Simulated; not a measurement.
Tl2+, 79 electrons, occupied as [Xe] 4f14 5d10 6s1. All-electron calculation, scalar-relativistic Kohn-Sham, BLYP, spin-unpolarised, spherical densities, point nucleus. Program: a radial shooting solver on a logarithmic mesh with Libxc functionals.

Radial electron density D(r) = 4 pi r^2 rho(r):

r (bohr),D(r) (e/bohr)
0.0006198,5.787
0.0008333,9.003
0.00112,13.84
0.001518,21.16
0.002041,31.28
0.002745,44.90
0.00369,61.94
0.004961,81.07
0.006724,99.46
0.00904,111.0
0.01215,112.1
0.01634,104.6
0.02197,100.2
0.02978,114.5
0.04003,142.4
0.05382,152.2
0.07236,130.3
0.09807,121.4
0.1319,141.9
0.1773,122.4
0.2383,81.55
0.3204,91.05
0.4343,83.15
0.5839,42.97
0.785,26.01
1.055,19.93
1.419,10.80
1.923,4.096
2.586,1.189
3.476,0.2188
4.674,0.01909
6.283,0.0005517

D(r) has 4 maxima, at r = 0.0108, 0.0505, 0.139, 0.361 bohr, and minima at 0.0209, 0.0898, 0.256 bohr, inside which lie 1.87, 10.98, 30.08 electrons.

Timing: the run behind this needed 0.3 s of wall time on one thread (processor not recorded).
